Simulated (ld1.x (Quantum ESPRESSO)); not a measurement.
# Logarithmic derivatives: scandium, TM

| Item | Value |
| --- | --- |
| Element | scandium |
| Generator | ld1.x (Quantum ESPRESSO) 7.5 |
| Type | norm-conserving Troullier–Martins (Kleinman–Bylander form) |
| Functional | BP86 |
| Relativity | fully relativistic |
| Frozen core | [Ne] |
| Valence charge | 11 |
| Reference configuration | 3s2 3p6 3d1 4s2 4p0 |
| Partial waves | 3s (bound): rc 1.75 bohr; 3p (bound): rc 1.80 bohr; 3d (bound): rc 2.05 bohr |
| Local potential | all-electron potential smoothed inside 1.60 bohr (lloc = -1) |
| Core correction | none |

Open shells are filled in proportion to 2j + 1 (rel_dist='average').

Occupied shells without a wave of their own: 4s. They enter only through the test configuration that unscreens the potential.

The phase is arctan(r·u′/u) with u = r·R(r), unwrapped; energies in Ry, scanned from -6 to 5 Ry. A pole is an energy at which the radial function vanishes at the test radius. The pseudo phase is shifted by a multiple of π to meet the all-electron one at the reference energy, and phase errors are pseudo minus all-electron; the curves can meet again beyond the range given. Levels narrower than the energy grid can be missing from the lists of poles.

Task: For each channel, where are the poles, and over which energies does the pseudopotential scatter like the atom?

Result:

```
channel  radius (bohr)  reference energy (Ry)  poles, all-electron  poles, pseudo  unbroken range about the reference energy with phases within 0.05 rad  phase error 1 Ry above the reference energy (rad)
      s           2.25                  -4.05          -3.90, 4.88    -3.90, 4.37                                                              below 0.4                                             -0.000
   p1/2           2.25                  -2.50                -2.25          -2.25                                                        the whole range                                             -0.000
   p3/2           2.25                  -2.46                -2.20          -2.20                                                        the whole range                                             -0.000
   d3/2           2.25                  -0.25                 0.39           0.40                                                              below 2.0                                             +0.008
   d5/2           2.25                  -0.25                 0.40           0.41                                                              below 2.0                                             +0.008
```

Phases in the p1/2 channel:

| E (Ry) | all-electron | pseudo |
| --- | --- | --- |
| -6.00 | 1.368 | 1.368 |
| -5.74 | 1.362 | 1.362 |
| -5.48 | 1.355 | 1.355 |
| -5.22 | 1.347 | 1.347 |
| -4.96 | 1.337 | 1.337 |
| -4.70 | 1.327 | 1.327 |
| -4.44 | 1.313 | 1.313 |
| -4.18 | 1.297 | 1.297 |
| -3.92 | 1.276 | 1.276 |
| -3.66 | 1.245 | 1.245 |
| -3.40 | 1.198 | 1.198 |
| -3.14 | 1.105 | 1.104 |
| -2.88 | 0.821 | 0.821 |
| -2.62 | -0.729 | -0.730 |
| -2.36 | -1.481 | -1.481 |
| -2.10 | -1.639 | -1.639 |
| -1.84 | -1.711 | -1.711 |
| -1.58 | -1.757 | -1.758 |
| -1.32 | -1.794 | -1.794 |
| -1.06 | -1.827 | -1.827 |
| -0.80 | -1.860 | -1.861 |
| -0.54 | -1.896 | -1.897 |
| -0.28 | -1.937 | -1.938 |
| -0.02 | -1.987 | -1.988 |
| 0.24 | -2.049 | -2.051 |
| 0.50 | -2.131 | -2.134 |
| 0.76 | -2.245 | -2.250 |
| 1.02 | -2.411 | -2.420 |
| 1.28 | -2.660 | -2.675 |
| 1.54 | -3.017 | -3.040 |
| 1.80 | -3.433 | -3.460 |
| 2.06 | -3.794 | -3.816 |
| 2.32 | -4.047 | -4.064 |
| 2.58 | -4.215 | -4.228 |
| 2.84 | -4.329 | -4.340 |
| 3.10 | -4.411 | -4.420 |
| 3.36 | -4.472 | -4.479 |
| 3.62 | -4.519 | -4.526 |
| 3.88 | -4.557 | -4.563 |
| 4.14 | -4.588 | -4.593 |
| 4.40 | -4.614 | -4.619 |
| 4.66 | -4.636 | -4.642 |
| 4.92 | -4.656 | -4.662 |

Run time: the calculation behind this took 4.3 s (wall time) on one thread (processor not recorded).
